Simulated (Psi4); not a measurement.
HB, charge -2, singlet, at the geometry of the source list (a state made from the parent by changing its charge) (a gas-phase dianion, which is not bound: only the finite basis holds its extra electrons). The closed-shell singlet is imposed; isoelectronic NH has a triplet ground state, and no triplet was run here.

The Psi4 input:
```
memory 2 GB

molecule mol {
-2 1
B     0.322700    0.097900   -0.471900
H    -0.322700   -0.097900    0.471900
}

set {
  basis def2-tzvp
  reference rhf
}

energy('mp2')
print_variables()
```

Problem. What does this run give for the number of basis functions, nuclear repulsion energy, MP2 correlation energy, total energy?

Solution. 
| Quantity | Value |
|---|---|
| number of basis functions | 37 |
| nuclear repulsion energy | 2.2809 Eh |
| MP2 correlation energy | -0.1271 Eh |
| total energy | -24.9406 Eh |

The energies belong to this basis and this imposed singlet, not to a stable species: with diffuse enough functions the extra electrons would leave.
